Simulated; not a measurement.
Lr83+, configuration [Ar] 3d2. All-electron calculation, Dirac Kohn-Sham, BLYP, spin-unpolarised, spherical densities, finite nucleus; open shells fill j = l - 1/2 first; Fermi nuclear charge, rms radius 5.95 fm (estimated from 0.836 A^(1/3) + 0.57 fm). Program: a radial shooting solver on a logarithmic mesh with Libxc functionals.

Spin-orbit splittings of the eigenvalues, e(l+1/2) - e(l-1/2), with zeta = 2 splitting/(2l+1) and mean radii in bohr:

shell,occ.,splitting (eV),zeta (eV),<r> j=l-1/2,<r> j=l+1/2
2p,6,6915,4610,0.03710,0.04872
3p,6,1833,1222,0.1093,0.1274
3d,2,364.2,145.7,0.1081,0.1133

The run behind this took 0.07 s on one thread (processor not recorded).
